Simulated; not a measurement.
Correlation energies from several functionals, in hartree. Species: Cl2+ [Ne] 3s2 3p3; Rb27+ [Ne]; B2+ [He] 2s1; Cn [Rn] 5f14 6d10 7s2; As [Ar] 3d10 4s2 4p3. Method: non-relativistic Kohn-Sham, exchange-only PBE, spin-polarised, spherical densities, point nucleus; computed with a radial shooting solver on a logarithmic mesh with Libxc functionals. Every spin shell is full or empty, so the densities are truly spherical. Functionals are evaluated on that one density, not self-consistently.

PW92: Cl2+ -1.1947; Rb27+ -1.2068; B2+ -0.18943; Cn -12.201; As -2.9249
VWN5: Cl2+ -1.2009; Rb27+ -1.2113; B2+ -0.19036; Cn -12.248; As -2.9389
PZ: Cl2+ -1.1886; Rb27+ -1.2100; B2+ -0.18860; Cn -12.219; As -2.9193
Wigner: Cl2+ -0.70522; Rb27+ -0.55520; B2+ -0.11104; Cn -6.0855; As -1.6697
PBE: Cl2+ -0.55292; Rb27+ -0.43776; B2+ -0.055244; Cn -7.4168; As -1.5556
OP (B88): Cl2+ -0.57919; Rb27+ -0.50354; B2+ -0.072807; Cn -6.1719; As -1.4948
TPSS: Cl2+ -0.55909; Rb27+ -0.44166; B2+ -0.053477; Cn -7.4120; As -1.5583
r2SCAN: Cl2+ -0.55788; Rb27+ -0.43242; B2+ -0.053005; Cn -7.4727; As -1.5790
B95: Cl2+ -0.65419; Rb27+ -0.65687; B2+ -0.068107; Cn -9.2825; As -1.8569
Tao-Mo: Cl2+ -0.50693; Rb27+ -0.40262; B2+ -0.038302; Cn -7.2883; As -1.4836

Time and hardware: 5 timed runs behind this took 0.05 to 0.24 s of wall time each (median 0.08 s), on one thread (processor not recorded).
